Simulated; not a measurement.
Input:

Input:
```yaml
crystal:
  periodic: [false, false, false]
  atoms:
    - {symbol: C, position_ang: [1.99228854, -0.09195119, 0.96234920]}
    - {symbol: C, position_ang: [1.20687628, 0.90190802, 0.07780046]}
    - {symbol: C, position_ang: [0.59290912, 0.29688880, -1.14953253]}
    - {symbol: C, position_ang: [-0.59052611, -0.44122386, -1.19928913]}
    - {symbol: C, position_ang: [-1.62455388, -0.69215885, -0.30636901]}
    - {symbol: C, position_ang: [-1.80338762, -0.04881995, 1.03810323]}
    - {symbol: H, position_ang: [2.41902068, 0.39015500, 1.85637337]}
    - {symbol: H, position_ang: [1.33321412, -0.89946778, 1.28829746]}
    - {symbol: H, position_ang: [2.80880695, -0.54655131, 0.39190038]}
    - {symbol: H, position_ang: [0.44778507, 1.37126697, 0.71365969]}
    - {symbol: H, position_ang: [1.89840883, 1.71056566, -0.20469185]}
    - {symbol: H, position_ang: [1.25260245, 0.22428938, -2.01146973]}
    - {symbol: H, position_ang: [-0.74060625, -0.93097859, -2.16595813]}
    - {symbol: H, position_ang: [-2.47478457, -1.25590076, -0.67793171]}
    - {symbol: H, position_ang: [-0.92694938, -0.14834787, 1.69873815]}
    - {symbol: H, position_ang: [-2.01165158, 1.03805621, 0.99895573]}
    - {symbol: H, position_ang: [-2.64748429, -0.50094495, 1.57375317]}
basis:
  gaussian:
    orbitals: def2-TZVPD
hamiltonian:
  xc: {name: HSE06}
total_charge: -1
output: {forces: true}
```

**Question.** What final total energy does it print?

**Answer.** -234.98385 Eh (HSE06/def2-TZVPD). The basis has 321 functions.

It need not be the lowest isomer of its formula. Whether it binds its extra electron was not tested at this geometry.
